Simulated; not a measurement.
Pa LV, 37 electrons, occupied as [Kr] 4d1. Method: scalar-relativistic Kohn-Sham, LB94 model potential, spin-polarised, spherical densities, finite nucleus; open shells are filled with parallel spins first (spin-orbit coupling, left out, can overturn this in heavy ions); Fermi nuclear charge, rms radius 5.6995 fm; computed with a radial shooting solver on a logarithmic mesh with Libxc functionals.

Unscreened Slater integrals over Kohn-Sham orbitals (hartree). They are taken over the spin-up orbitals.

| integral | value |
|---|---|
| F0(4d,4d) | 2.9145 |
| F2(4d,4d) | 1.4779 |
| F4(4d,4d) | 1.0085 |
| F0(4d,4p) | 2.8927 |
| F2(4d,4p) | 1.4725 |
| G1(4d,4p) | 1.8183 |
| G3(4d,4p) | 1.1695 |
| F0(4d,4s) | 2.9562 |
| G2(4d,4s) | 1.4661 |
| F0(4d,3d) | 3.7187 |
| F2(4d,3d) | 1.1342 |
| F4(4d,3d) | 0.57668 |
| G0(4d,3d) | 0.35620 |
| G2(4d,3d) | 0.46193 |
| G4(4d,3d) | 0.36653 |
| F0(4p,4p) | 2.8811 |
| F2(4p,4p) | 1.4926 |
| F0(4p,4s) | 2.9415 |
| G1(4p,4s) | 1.9687 |
| F0(4p,3d) | 3.6441 |
| F2(4p,3d) | 1.0660 |
| G1(4p,3d) | 0.34281 |
| G3(4p,3d) | 0.34921 |
| F0(4s,4s) | 3.0091 |
| F0(4s,3d) | 3.7589 |
| G2(4s,3d) | 0.36833 |
| F0(3d,3d) | 6.5993 |
| F2(3d,3d) | 3.3833 |
| F4(3d,3d) | 2.1817 |

Derived for the open shells (J is the average intra-shell exchange parameter used in DFT+U). 4d: Racah B = F2/49 - 5 F4/441 = 0.01873 hartree, C = 35 F4/441 = 0.08004 hartree, C/B = 4.27, F4/F2 = 0.682, J = (F2 + F4)/14 = 0.1776 hartree.

Time and hardware: the run behind this took 0.18 s on one thread (processor not recorded).
